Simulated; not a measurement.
The iodine ion I3+, configuration [Kr] 4d10 5s2 5p2.

Method: Dirac Kohn-Sham, OLYP, spin-unpolarised, spherical densities, finite nucleus; open shells fill j = l - 1/2 first; Fermi nuclear charge, rms radius 4.75 fm; computed with a radial shooting solver on a logarithmic mesh with Libxc functionals.

Energy parts (hartree):
total: -7119.38614
kinetic: 7545.90500
electron-nucleus: -17243.16413
Hartree: 2761.35496
exchange-correlation: -183.48199

Orbitals (lengths in bohr, moments of r in powers of bohr; <r^-3> diverges for s and p1/2; r(90%) holds 90 % of the orbital's charge):
orbital  occ.  eigenvalue (hartree)  <r^-3>      <r^4>  r(90%)  small-component weight
1s1/2       2             -1212.288       -  2.644e-06  0.0490                3.81e-02
2s1/2       2             -188.4059       -  0.0004491   0.181                8.15e-03
2p1/2       2             -176.8717       -  0.0002867   0.162                8.18e-03
2p3/2       4             -165.8961    5230  0.0003441   0.169                7.76e-03
3s1/2       2             -39.00171       -    0.01930   0.461                2.42e-03
3p1/2       2             -34.23221       -    0.01839   0.457                2.36e-03
3p3/2       4             -32.16358    1007    0.02117   0.473                2.24e-03
3d3/2       4             -23.76771   161.4    0.01721   0.450                2.13e-03
3d5/2       6             -23.33180   149.3    0.01798   0.455                2.09e-03
4s1/2       2              -7.82292       -     0.5605    1.07                6.91e-04
4p1/2       2              -6.15586       -     0.6983    1.13                6.29e-04
4p3/2       4              -5.75215   196.9     0.8051    1.17                5.94e-04
4d3/2       4              -3.06801   24.18      1.562    1.38                4.54e-04
4d5/2       6              -3.00413   22.15      1.639    1.40                4.45e-04
5s1/2       2              -1.69276       -      20.51    2.62                1.37e-04
5p1/2       2              -1.28262       -      35.01    3.01                1.08e-04
5p3/2       0              -1.22939   26.00      40.06    3.11                1.02e-04

The highest occupied level is 5p1/2 at -34.902 eV. The electron density at the nucleus is 2.49e+05 e/bohr^3.

Timing: the run behind this took 0.16 s on one thread (processor not recorded).
